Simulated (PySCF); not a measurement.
# A survey of ²⁹Si NMR shifts

PySCF calculation with GIAO PBE0/pcSseg-1 shieldings and structure optimised with GFN2-xTB; isolated molecule, a single conformation, rapidly exchanging positions averaged, non-relativistic Hamiltonian.

Shieldings were converted by a linear fit to measured shifts: ²⁹Si: δ = 279.94 − 0.822σ (rms 8.9 ppm, 72 shifts, 25.8 ppm with the 6 outliers that the fit left out vs TMS, solution or neat liquid). Occasional misses reach two or three times the rms, and more in compound classes unlike the fitted ones.

Q: Give the ²⁹Si shifts of `COC[Si@H]1CS[SiH2]1`, `O=[SH]/C=C\C([SiH3])[SiH3]`, `CCO[SiH]1[SiH2][SiH2][SiH2][SiH2]1`, `CSC1=C[SiH2][C@H]2C[C@@H]1C2`, `C[Si@@H]1C[SiH2]OCS1`, `C[P@]1(=N[SiH3])C=C(F)C=C1[SiH3]`, `C=CC(C=C)/C=C\S[SiH3]`.

A: 
```json
{"compound": "[CH3:1][O:2][CH2:3][Si@H:4]1[CH2:5][S:6][SiH2:7]1", "environment": "Si4: silicon bonded to 2 C, Si, H, in a 4-membered ring", "δ (ppm)": "-16.3"}
{"compound": "[CH3:1][O:2][CH2:3][Si@H:4]1[CH2:5][S:6][SiH2:7]1", "environment": "Si7: silicon bonded to S, Si, 2 H, in a 4-membered ring", "δ (ppm)": "-28.4"}
{"compound": "O=[SH]/C=C\\C([SiH3])[SiH3]", "environment": "silicon bonded to C, 3 H (×2)", "δ (ppm)": "-62.8"}
{"compound": "[CH3:1][CH2:2][O:3][SiH:4]1[SiH2:5][SiH2:6][SiH2:7][SiH2:8]1", "environment": "Si4: silicon bonded to O, 2 Si, H, in a 5-membered ring", "δ (ppm)": "-3.7"}
{"compound": "[CH3:1][CH2:2][O:3][SiH:4]1[SiH2:5][SiH2:6][SiH2:7][SiH2:8]1", "environment": "Si6/7: silicon bonded to 2 Si, 2 H, in a 5-membered ring (×2)", "δ (ppm)": "-108.8"}
{"compound": "[CH3:1][CH2:2][O:3][SiH:4]1[SiH2:5][SiH2:6][SiH2:7][SiH2:8]1", "environment": "Si5/8: silicon bonded to 2 Si, 2 H, in a 5-membered ring (×2)", "δ (ppm)": "-113.4"}
{"compound": "CSC1=C[SiH2][C@H]2C[C@@H]1C2", "environment": "silicon bonded to 2 C, 2 H, in a 6-membered ring", "δ (ppm)": "-43.8"}
{"compound": "[CH3:1][Si@@H:2]1[CH2:3][SiH2:4][O:5][CH2:6][S:7]1", "environment": "Si2: silicon bonded to 2 C, S, H, in a 6-membered ring", "δ (ppm)": "-10.5"}
{"compound": "[CH3:1][Si@@H:2]1[CH2:3][SiH2:4][O:5][CH2:6][S:7]1", "environment": "Si4: silicon bonded to C, O, 2 H, in a 6-membered ring", "δ (ppm)": "-24.0"}
{"compound": "[CH3:1][P@:2]1(=[N:3][SiH3:4])[CH:5]=[C:6]([F:7])[CH:8]=[C:9]1[SiH3:10]", "environment": "Si4: silicon bonded to N, 3 H", "δ (ppm)": "-59.3"}
{"compound": "[CH3:1][P@:2]1(=[N:3][SiH3:4])[CH:5]=[C:6]([F:7])[CH:8]=[C:9]1[SiH3:10]", "environment": "Si10: silicon bonded to C, 3 H", "δ (ppm)": "-75.8"}
{"compound": "C=CC(C=C)/C=C\\S[SiH3]", "environment": "silicon bonded to S, 3 H", "δ (ppm)": "-51.8"}
```

Q: Match the shifts -15.3, -44.3, -55.3, -72.6 ppm to `C#C/C(CC)=C(/C)S[SiH3]`, `CN(C)c1occ([SiH3])p1`, `CC#CC[C@H]1CCS[SiH2]1`, `FC1(F)C=CCN[SiH2]1`.

A: -15.3: CC#CC[C@H]1CCS[SiH2]1 (silicon bonded to C, S, 2 H, in a 5-membered ring); -44.3: FC1(F)C=CCN[SiH2]1 (silicon bonded to C, N, 2 H, in a 6-membered ring); -55.3: C#C/C(CC)=C(/C)S[SiH3] (silicon bonded to S, 3 H); -72.6: CN(C)c1occ([SiH3])p1 (silicon bonded to C, 3 H).

Run times: 11 timed runs behind this (PBE0/pcSseg-1 NMR shielding; inputs of 15 to 22 atoms) took 28 s to 1.9 min of wall time each (median 77 s), on one thread of various Arm Neoverse and Intel Xeon processors. The hosts were shared with other jobs, which can slow a run.
